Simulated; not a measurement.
H₃Cl₃GaN, triplet, at the geometry of the source list (a higher spin typed on purpose: for a closed-shell molecule this is an excited state); HF/STO-3G.

The input:
Input:
```yaml
crystal:
  periodic: [false, false, false]
  atoms:
    - {symbol: Ga, position_ang: [-0.05630000, 0.79050000, 0.85770000]}
    - {symbol: Cl, position_ang: [1.99400000, 1.23270000, 0.96550000]}
    - {symbol: Cl, position_ang: [-0.88350000, -0.45510000, 2.33240000]}
    - {symbol: Cl, position_ang: [-1.31960000, 2.16210000, -0.10850000]}
    - {symbol: N, position_ang: [0.05360000, -0.75350000, -0.81750000]}
    - {symbol: H, position_ang: [-0.63240000, -0.54040000, -1.53910000]}
    - {symbol: H, position_ang: [-0.13650000, -1.68460000, -0.45200000]}
    - {symbol: H, position_ang: [0.98070000, -0.75170000, -1.23850000]}
basis:
  gaussian:
    orbitals: STO-3G
hamiltonian:
  xc: hf
magnetization: {spin_polarized: true, initial_magnetization: 2}
accuracy: high
```

Task: Predict the main parts of the log of this run.

Result: 
```
Functional definition: HF
1010 factors; integrals over basis functions are off by at most 8.1e-9 eV
mean field evaluation 1: about -90343.5909 eV, gradient 2.5e1 eV
mean field evaluation 2: about -90343.7357 eV, gradient 2.5e1 eV
mean field evaluation 4: about -90348.5246 eV, gradient 1.7e0 eV
mean field evaluation 8: about -90348.8792 eV, gradient 4.7e-1 eV
mean field evaluation 16: about -90348.9089 eV, gradient 8.5e-2 eV
mean field evaluation 32: about -90348.9654 eV, gradient 1.5e0 eV
mean field evaluation 64: about -90348.8738 eV, gradient 2.3e-1 eV
mean field evaluation 96: about -90349.0407 eV, gradient 4.0e-1 eV
mean field evaluation 128: about -90348.9819 eV, gradient 3.6e-1 eV
mean field evaluation 160: about -90347.5764 eV, gradient 7.5e0 eV
mean field evaluation 192: about -90348.3472 eV, gradient 3.6e0 eV
mean field evaluation 224: about -90348.9283 eV, gradient 4.9e-1 eV
mean field evaluation 256: about -90348.5430 eV, gradient 8.9e-1 eV
mean field -90349.09874715 eV, -3320.2681381390 hartree, gradient 6.2e-8 eV, S^2 2.004242; 4 other end points of the search recorded, 0 dependent functions left out
reference -90349.09874715 eV, -3320.2681381390 hartree; 47, 45 occupied and 6, 8 virtual orbitals, 1010 factors
Total energy: -90349.09874715 eV, -3320.2681381390 hartree
```
